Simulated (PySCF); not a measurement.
AgCl, charge +1, doublet, geometry from GFN2-xTB (such geometries of metal compounds can be far from the true shape) (the multiplicity is a formal guess) (core potentials on Ag).

PySCF was given this input:
```python
from pyscf import gto, scf, dft

mol = gto.Mole()
mol.atom = '''
    Ag   -0.000000   -0.000000   -0.607686
    Cl    0.000000    0.000000    1.680074
'''
mol.basis = 'def2-sv(p)'
mol.ecp = {'Ag': 'def2-sv(p)'}
mol.charge = 1
mol.spin = 1
mol.verbose = 4
mol.build()

mf = dft.UKS(mol)
mf.xc = 'camb3lyp'
mf.kernel()
```

**Question.** Give the total energy at the level CAMB3LYP/def2-SV(P) (PySCF).

**Answer.** -606.649674 Ha

**Question.** Give the <S^2> at the level CAMB3LYP/def2-SV(P).

**Answer.** 0.753

**Question.** Predict the Mulliken (on the basis functions themselves) charges in atom order from CAMB3LYP/def2-SV(P).

**Answer.** Ag1 0.74, Cl2 0.26

These values belong to the state on which the SCF converged, which isn't shown to be the lowest.
